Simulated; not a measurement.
Reactions of `CC1=CC(C(F)(F)F)=[O+][Ti-]([OH])([F])([F])[O]1`.

Gas-phase electronic energies from the program, PBE0-D4/def2-TZVP geometries. CCSD(T)/CBS is the MP2 limit (def2-TZVPP, def2-QZVPP) plus CCSD(T) − MP2 in def2-TZVPP, frozen cores. For Ti outer-core shells are correlated without core-valence functions, which leaves a few kJ/mol of doubt a bond. Scalar relativity is left out up to krypton. Each species was taken in one conformer, which may not be the lowest.

Q: Order these by ΔE at CCSD(T)/CBS, lowest first. (Best estimate.)
A. `CC1=CC(C(F)(F)F)=[O+][Ti-]([OH])([F])([F])[O]1` + `C#C[SiH](Cl)OC` → `CC1=CC(C(F)(F)F)=[O+][Ti-]([OH])([F])([Cl])[O]1` + `C#C[SiH](F)OC`
B. `CC1=CC(C(F)(F)F)=[O+][Ti-]([OH])([F])([F])[O]1` + `[NH2][Ti]([F])([F])[F]` → `[NH2][Ti]([OH])([F])[F]` + `CC1=CC(C(F)(F)F)=[O+][Ti-]([F])([F])([F])[O]1`
C. `CC1=CC(C(F)(F)F)=[O+][Ti-]([OH])([F])([F])[O]1` + `[OH][Ti]([Cl])([Cl])[Cl]` → `CC1=CC(C(F)(F)F)=[O+][Ti-]([Cl])([Cl])([Cl])[O]1` + `[OH][Ti]([OH])([F])[F]`

A: A (-0.32 eV), B (-0.01 eV), C (+0.19 eV).

Largest T1 diagnostic: 0.024, for `[OH][Ti]([Cl])([Cl])[Cl]`.

Wall times of runs on species here: CCSD(T)/def2-TZVPP single point (10 runs), 8 s to 4.5 min each. They ran on 2 to 11 threads of various AMD EPYC, Arm Neoverse and Intel Xeon processors (where recorded), plus one NVIDIA H100 GPU for 6 of the runs. Some shared hosts and GPUs; development build.
